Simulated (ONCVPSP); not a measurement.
# Building the ONCV potential for Ru (Z = 44) (PBEsol, scalar-relativistic).

```
Element                 : Ru
Generator               : ONCVPSP 4.0.1
Type                    : optimised norm-conserving Vanderbilt (ONCV)
Functional              : PBEsol
Relativity              : scalar-relativistic
Frozen core             : [Ar] 3d10
Valence charge          : 16
Reference configuration : 4s2 4p6 4d7 5s1
Partial waves           : 4s+5s: rc 1.80 bohr, ncon 4, nbas 6, qcut 5.1 1/bohr, 2 projectors; 4p: rc 1.25 bohr, ncon 4, nbas 9, qcut 6.9 1/bohr, 2 projectors, debl 1.3 Ha; 4d: rc 1.45 bohr, ncon 4, nbas 8, qcut 6.8 1/bohr, 2 projectors, debl 3.6 Ha
Local potential         : polynomial inside 1.10 bohr (lpopt 5, dvloc0 4 Ha)
Core correction         : none
```

All-electron outer shells of the reference configuration (PBEsol, scalar-relativistic, ld1.x):

```json
{"shell": "3d", "level (eV)": "-273.13", "outermost node (bohr)": "–", "outermost maximum (bohr)": "0.30"}
{"shell": "4s", "level (eV)": "-76.31", "outermost node (bohr)": "0.48", "outermost maximum (bohr)": "0.92"}
{"shell": "4p", "level (eV)": "-46.38", "outermost node (bohr)": "0.49", "outermost maximum (bohr)": "0.98"}
{"shell": "4d", "level (eV)": "-5.22", "outermost node (bohr)": "0.48", "outermost maximum (bohr)": "1.21"}
{"shell": "5s", "level (eV)": "-4.27", "outermost node (bohr)": "1.24", "outermost maximum (bohr)": "2.73"}
```

Does the generator finish with these settings?

No. ONCVPSP 4.0.1 stopped with "test_data: must have ncon+3 <= nbas <= ncon+5, l= 0": the input breaks a rule of the program on the basis size: nbas must lie between ncon + 3 and ncon + 5.

Timing: the ONCVPSP run behind this lasted 0.01 s of wall time on one thread (processor not recorded).
